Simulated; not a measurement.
`[ZnH][O][GeH3]` + `CCO[SiH3]` → `[SiH3]O[CH2][ZnH]` + `C[O][GeH3]`  (redistribution)

Program: an electronic-structure code. Geometries: PBE0-D4/def2-TZVP. ΔE: electronic, gas phase. CCSD(T)/CBS is the MP2 limit (def2-TZVPP, def2-QZVPP) plus CCSD(T) − MP2 in def2-TZVPP, frozen cores. Functionals use def2-TZVPP. For Ge outer-core shells are correlated without core-valence functions, which leaves a few kJ/mol of doubt a bond. Scalar relativity is left out up to krypton. One conformer a species, not always the lowest.

Is it downhill or uphill in electronic energy at CCSD(T)/CBS, and by how much? (Best estimate.)

Computed: Uphill: ΔE = +1.76 eV.

What do these levels give: revPBE-D4, PBE0-D4, r2SCAN0-D4, ωB97M-V, B2PLYP, r2SCANh, LC-ωPBE, RPA@PBE/def2-TZVPP, HF/def2-TZVPP, CCSD/def2-TZVPP, HF/def2-QZVPP, SCS-MP2/def2-QZVPP? (Best estimate.)

The calculation gave: revPBE-D4 1.55, PBE0-D4 1.64, r2SCAN0-D4 1.74, ωB97M-V 1.66, B2PLYP 1.74, r2SCANh 1.73, LC-ωPBE 1.71, RPA@PBE/def2-TZVPP 1.65, HF/def2-TZVPP 1.83, CCSD/def2-TZVPP 1.75, HF/def2-QZVPP 1.86, SCS-MP2/def2-QZVPP 1.81 eV.

Largest T1 diagnostic among the species: 0.016.

From BLYP to BHLYP (50 % exact exchange), in def2-TZVPP and without D4, ΔE moves by +0.14 eV. Leaving LDA and LC-ωPBE aside and taking each functional with its dispersion term where it has one, the values, not all of them listed here, spread over 0.21 eV, from revPBE-D4 to PBE-QIDH. LDA lies +0.03 eV from PBE without D4.

Wall-clock times of runs on species here (7 to 12 atoms): revPBE-D4/def2-TZVPP single point (4 runs), 1.1 to 2.2 s each; PBE0-D4/def2-TZVPP single point (4 runs), 1.7 to 2.8 s each; MP2/def2-QZVPP single point (2 runs), 13 to 20 s each; PBE0-D4/def2-TZVP vibrational analysis (4 runs), 64 s to 2.2 min each. They ran on 2 to 4 threads of various Arm Neoverse and Intel Xeon processors (where recorded). Some hosts were shared with other jobs. The program was a development build.
